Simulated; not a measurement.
Isolated molecules relaxed with PBE0-D4/def2-TZVP; ΔE leaves out vibrations. CBS: MP2 limit from def2 TZ/QZ plus the TZ coupled-cluster correction, frozen cores. This one scheme is used for every species. DFT in def2-TZVPP. HSE06 is defined as in plane-wave codes. For Ge outer-core shells are correlated without core-valence functions, which leaves a few kJ/mol of doubt a bond. Scalar relativity is left out up to krypton. Each species was taken in one conformer, which may not be the lowest.

Consider the formal exchange of groups at a Ge–C bond: `[NH2][GeH2][CH2]F` + `C#CC` → `[NH2][GeH3]` + `CC#CCF`.

Is it downhill or uphill in electronic energy at CCSD(T)/CBS, and by how much? (An estimate is asked.)

The program gave: Nearly level: ΔE = +0.02 eV.

What do these levels give: revPBE-D4, r2SCAN-D4, PBE0-D4, r2SCANh-D4, HSE06-D4, BHLYP-D4, BLYP, r2SCAN, r2SCAN0, BHLYP, HF/def2-SVP, CCSD/def2-SVP? (Best estimate.)

The program gave: revPBE-D4 -0.06, r2SCAN-D4 -0.06, PBE0-D4 -0.08, r2SCANh-D4 -0.06, HSE06-D4 -0.08, BHLYP-D4 -0.05, BLYP -0.06, r2SCAN -0.06, r2SCAN0 -0.07, BHLYP -0.08, HF/def2-SVP -0.19, CCSD/def2-SVP -0.15 eV.

What do rigid-rotor, harmonic-oscillator terms from PBE0-D4/def2-TZVP frequencies (298.15 K, 1 bar) make of the CCSD(T)/CBS value? (Estimate.)

The program gave: ΔZPE = -0.02 eV, ΔH = +0.01 eV, ΔS = 23 J/(mol·K), ΔG = -0.07 eV. Modes under 50 cm⁻¹ make the entropy rough.

Largest T1 diagnostic among the species: 0.011.

In def2-TZVPP, CCSD(T) changes the Hartree–Fock value by +0.10 eV (the triples alone add +0.01 eV) and MP2 changes it by +0.09 eV. At CCSD(T), def2-SVP lies −0.18 eV from the extrapolated value and def2-TZVPP −0.02 eV. Leaving LDA and LC-ωPBE aside and taking each functional with its dispersion term where it has one, the values, not all of them listed here, spread over 0.12 eV, from B97M-V to ωB97M-V. LDA lies −0.06 eV from PBE without D4.

Wall-clock times of runs on species here (7 to 10 atoms): revPBE-D4/def2-TZVPP single point (4 runs), 0.6 to 1.6 s each; PBE0-D4/def2-TZVPP single point (4 runs), 0.75 to 2.4 s each; CCSD(T)/def2-SVP single point (4 runs), 0.45 to 6 s each; B97M-V/def2-TZVPP single point (4 runs), 2.2 to 8 s each; PBE0-D4/def2-TZVP relaxation (4 runs), 4.9 to 24 s each; CCSD(T)/def2-TZVPP single point (4 runs), 7 s to 2.4 min each. They ran on 2 to 4 threads of Arm Neoverse V1 (where recorded). Some hosts were shared, so the times are rough. The program was a development build.
